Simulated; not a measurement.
Reactions of AlCl2GeH3 (`[Cl][Al]([Cl])[GeH3]`).

Calculated with an electronic-structure code (gas phase, PBE0-D4/def2-TZVP geometries, no zero-point term in ΔE). CCSD(T)/CBS adds triple-zeta CCSD(T) − MP2 to the extrapolated MP2 energy (def2 sets, frozen cores). This one scheme is used for every species. DFT in def2-TZVPP. For Ge, Se outer-core shells are correlated without core-valence functions, which leaves a few kJ/mol of doubt a bond. Scalar relativity is left out up to krypton. One conformer a species, not always the lowest.

| reaction | ωB97X-V (kcal/mol) | MP2/CBS(def2) (kcal/mol) |
| --- | --- | --- |
| `[Cl][Al]([Cl])[GeH3]` + `[CH3][Al]([OH])[F]` → `[CH3][Al]([F])[O][GeH3]` + `[Cl][AlH][Cl]` | -1.4 | -0.5 |
| `[Cl][Al]([Cl])[GeH3]` + `C=CF` → `F/C=[CH]/[GeH3]` + `[Cl][AlH][Cl]` | 9.2 | 8.4 |
| `[Cl][Al]([Cl])[GeH3]` + H₂S → `[SH][Al]([Cl])[Cl]` + GeH₄ | -18.9 | -20.2 |
| `[Cl][Al]([Cl])[GeH3]` + `[NH2][GeH3]` → `[GeH3][NH][GeH3]` + `[Cl][AlH][Cl]` | 5.9 | 5.1 |
| `[Cl][Al]([Cl])[GeH3]` + `O[SiH3]` → `[SiH3][O][GeH3]` + `[Cl][AlH][Cl]` | -1.6 | -1.0 |
| `[Cl][Al]([Cl])[GeH3]` + `BS` → `B[S][GeH3]` + `[Cl][AlH][Cl]` | -1.8 | -2.9 |
| `[Cl][Al]([Cl])[GeH3]` + H₂Se → `[Cl][Al]([Cl])[SeH]` + GeH₄ | -20.2 | -22.7 |
| `[Cl][Al]([Cl])[GeH3]` + CH₃SH → `C[S][Al]([Cl])[Cl]` + GeH₄ | -17.5 | -19.4 |

Q: Give the CCSD(T)/CBS values in the same order. (An estimate is asked.)

A: the program gave: 0.2, 9.7, -18.6, 6.3, -0.2, -1.3, -20.7, -17.6 kcal/mol.

Largest T1 diagnostic: 0.015, for `BS`.

Wall times of runs on species here (3 to 11 atoms): PBE0-D4/def2-TZVPP single point (19 runs), 0.25 to 17 s each; wB97X-V/def2-TZVPP single point (19 runs), 0.45 to 26 s each; CCSD(T)/def2-TZVPP single point (19 runs), 0.3 s to 6 min each; PBE0-D4/def2-TZVP vibrational analysis (17 runs), 2.9 s to 4.3 min each. They ran on 2 to 4 threads of various AMD EPYC, Arm Neoverse and Intel Xeon processors (where recorded). Some hosts were shared, and the program was a development build.
